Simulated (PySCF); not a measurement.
Compound: C7H12N2Si.
Structure used (PBE0-D3(BJ)/def2-SVP), in Å, numbered top down from 1:
```
atom  x, y, z in Å
C1    -1.5707   -1.0669    0.8645
N2    -1.3659    0.0594   -0.0179
Si3   -2.6815    1.1299   -0.4056
C4    -0.2250   -0.0648   -0.8902
C5     1.1062    0.0222   -0.1763
C6     1.2656    0.8047    0.9684
C7     2.5235    0.8839    1.5629
N8     3.6006    0.2526    1.1013
C9     3.4476   -0.4948    0.0117
C10    2.2335   -0.6464   -0.6565
H11   -1.7818   -2.0060    0.3148
H12   -2.4174   -0.8760    1.5411
H13   -0.6811   -1.2435    1.4936
H14   -3.6862    0.5760   -1.3767
H15   -2.0944    2.3623   -1.0112
H16   -3.4112    1.4454    0.8591
H17   -0.2534   -1.0096   -1.4709
H18   -0.2542    0.7471   -1.6386
H19    0.4074    1.3349    1.3875
H20    2.6647    1.4931    2.4636
H21    4.3419   -1.0129   -0.3545
H22    2.1697   -1.2840   -1.5428
```

Method used: PBE0-D3(BJ)/def2-SVP geometry optimisation, gas phase in PySCF 2.14.0.

Masses are those of the commonest isotopes; rigid-rotor values at the optimised geometry. The values belong to one conformer with, in the numbering `[CH3:1][N:2]([SiH3:3])[CH2:4][c:5]1[cH:6][cH:7][n:8][cH:9][cH:10]1`, C1–N2–C4–C5 -70°, N2–C4–C5–C6 -32°.

(1) What are A, B and C (GHz)?

(2) What kind of rotor is it?

(3) What does the inertial defect say?

(4) Give the other two planar moments, Paa and Pbb, and the rms extents of the mass along the axes.

(5) Where do the levels up to J = 4 lie, in K?

(6) Which lines would a microwave search look for?

(7) Estimate the classical rotational partition function at 10 K, 50 K and 298.15 K.

Answers

(1) Ia = 175.75, Ib = 892.41, Ic = 931.59 u·Å²; 505379 MHz·u·Å²/I gives 2876, 566.3 and 542.5 MHz, that is A = 2.8755, B = 0.5663, C = 0.5425 GHz.

(2) A near-prolate asymmetric top. Ray's parameter κ = (2B − A − C)/(A − C) = -0.980; −1 is the prolate and +1 the oblate limit.

(3) Not planar: Δ = Ic − Ia − Ib = -136.56 u·Å². For a rigid frame Δ = −2 Σ m c², so Σ m c² = 68.28 u·Å² lies off the ab plane: 20.17 from hydrogen and 48.12 from heavier atoms. The atom farthest from that plane is 2.16 Å away.

(4) Paa = Σ m a² = (Ib + Ic − Ia)/2 = 824.12 and Pbb = Σ m b² = (Ia + Ic − Ib)/2 = 107.47 u·Å². With the mass M = 152.08 u, the rms extents √(P/M) along a, b and c are 2.33, 0.84, 0.67 Å.

(5) Above 0(0,0), as E/k:
J = 1: 1(0,1) 0.053, 1(1,1) 0.164, 1(1,0) 0.165
J = 2: 2(0,2) 0.160, 2(1,2) 0.269, 2(1,1) 0.273, 2(2,1) 0.605, 2(2,0) 0.605
J = 3: 3(0,3) 0.319, 3(1,3) 0.427, 3(1,2) 0.434, 3(2,2) 0.765, 3(2,1) 0.765, 3(3,1) 1.322, 3(3,0) 1.322
J = 4: 4(0,4) 0.532, 4(1,4) 0.638, 4(1,3) 0.649, 4(2,3) 0.978, 4(2,2) 0.978, 4(3,2) 1.535, 4(3,1) 1.535, 4(4,1) 2.314, 4(4,0) 2.314
The levels of one J sum to (2J + 1)J(J + 1)(A + B + C)/3.

(6) The dipole components are |μa| = 2.02 D, |μb| = 1.20 D, |μc| = 0.26 D. The squared components, which scale the intensities, stand as 1.00 : 0.35 : 0.02 (a : b : c). Some lines, for components of 0.1 D or more:

```tsv
type	branch	J(Ka,Kc)	MHz	lower level (cm⁻¹)
b	R	4(0,4) ← 3(1,3)	2183	0.297
c	Q	4(1,4) ← 4(0,4)	2204	0.370
b	Q	2(1,1) ← 2(0,2)	2357	0.111
b	Q	4(1,3) ← 4(0,4)	2443	0.370
a	R	3(1,2) ← 2(1,1)	3362	0.190
c	R	1(1,0) ← 0(0,0)	3442	0.000
a	R	4(2,3) ← 3(2,2)	4435	0.532
b	R	3(1,3) ← 2(0,2)	5576	0.111
c	R	4(1,3) ← 3(0,3)	6876	0.222
b	Q	2(2,0) ← 2(1,1)	6928	0.190
b	Q	4(2,3) ← 4(1,4)	7083	0.443
b	R	4(2,3) ← 3(1,2)	11327	0.302
b	Q	3(3,0) ← 3(2,1)	11605	0.532
b	R	3(3,1) ← 2(2,0)	14932	0.421
b	R	4(4,0) ← 3(3,1)	20683	0.919
```

(7) Point group C1, symmetry number σ = 1; q = (√π/σ)·√((kT/h)³/(ABC)), k/h = 20836.6 MHz/K: 5670 at 10 K, 63400 at 50 K, 923000 at 298.15 K.

No PBE0-D3(BJ)/def2-SVP frequencies stand behind this structure, so it isn't proved a minimum. Constants of a rigid frame at the computed geometry: no zero-point averaging, no centrifugal distortion. A rigid rotor knows nothing of internal rotation, which can split or shift real lines. Quadrupole hyperfine structure (14N) is left out.

Run on one thread, Arm Neoverse V1 (aarch64), shared host. This is the geometry optimisation.
